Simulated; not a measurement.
A geometry optimisation was started from the structure below. Zn(OH)2, start shape: bent 90.

```xyz
5

Zn     0.2487     0.0000    -1.1585
O      1.5518     0.0000     0.1447
H      1.2200     0.0000     1.0562
O     -1.0545     0.0000     0.1447
H     -1.9660     0.0000    -0.1871
```
Charge 0, spin multiplicity 1.

What does the optimisation end at, by PBE-D3(BJ)/def2-TZVP, restricted?

After 9 energy evaluations the energy has fallen by 188.8 kJ/mol and the intended bonds are there, in a shape that is linear. The end point (C2h): first-order saddle, 171i cm⁻¹. The lowest imaginary mode moves mainly H3, H5. The symmetry of the start probably held the run here.
Followed downhill from there, the structure relaxes by a further 2.21 kJ/mol and now the bonds are those of the previous point, in a shape that is bent, 174° (now against before: another conformation or arrangement). The end point (C2): minimum.

Final distances Zn1–O2 1.780 Å, Zn1–O4 1.780 Å; angles at Zn1 174°.

Bonds are judged by distance (1.2 times the sum of covalent radii, 1.32 for bridging hydrogen, 1.5 where pieces are held stiffly; atoms across a flat four-ring of two O, N, S or halogen bridges, and doubly bridged s-block atoms, are not joined).
